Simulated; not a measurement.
Q: Predict a relaxed structure of Cr(3-Clacac)3 (C15H18Cl3CrO6), charge 0, quartet, at PBE-D4/def2-SVP.

A: 
Cartesian coordinates in Å:
```
Cr -0.006 -0.016 -0.021
O -0.930 1.626 -0.533
C -2.020 2.109 -0.068
C -2.478 3.414 -0.669
C -2.782 1.481 0.953
Cl -4.250 2.294 1.493
C -2.456 0.239 1.562
C -3.344 -0.342 2.632
O -1.422 -0.448 1.251
H -2.560 4.197 0.111
H -3.489 3.307 -1.112
H -1.756 3.726 -1.445
H -2.920 -1.306 2.967
H -3.426 0.354 3.491
H -4.374 -0.491 2.251
O 1.413 0.392 -1.298
C 2.475 1.084 -1.121
C 3.372 1.244 -2.321
C 2.822 1.682 0.121
Cl 4.330 2.593 0.194
C 2.045 1.597 1.308
C 2.516 2.259 2.577
O 0.930 0.974 1.377
H 4.385 0.843 -2.110
H 3.507 2.316 -2.569
H 2.925 0.711 -3.179
H 1.776 2.076 3.375
H 3.507 1.863 2.880
H 2.650 3.350 2.425
O -0.969 -0.992 -1.410
C -0.886 -2.230 -1.725
C -1.756 -2.685 -2.868
C -0.034 -3.151 -1.058
Cl -0.054 -4.826 -1.608
C 0.834 -2.821 0.017
C 1.691 -3.882 0.658
O 0.944 -1.640 0.497
H -2.448 -3.487 -2.539
H -1.139 -3.120 -3.681
H -2.331 -1.823 -3.249
H 2.288 -3.423 1.466
H 1.062 -4.698 1.068
H 2.361 -4.352 -0.090
```
The metal has 6 neighbours: O 1.95 Å, O 1.95 Å, O 1.95 Å, O 1.95 Å, O 1.95 Å, O 1.95 Å. This is one stationary point.

Single mean-field runs in def2-SVP are fitted with def2-universal-jkfit.

Timing: the PBE-D4/def2-SVP relaxation behind this (43 atoms in its input) took 35 s of wall time on one NVIDIA H100 GPU, with 2 threads of AMD EPYC 7R13. Launch command: `dft run in.yaml --threads 2 --pin off --events-out ev --progress --plain --max-ram 32768MiB --backend cuda --devices 0, --max-vram 18GiB`. The host and GPU were shared with other jobs. The program was a development build.
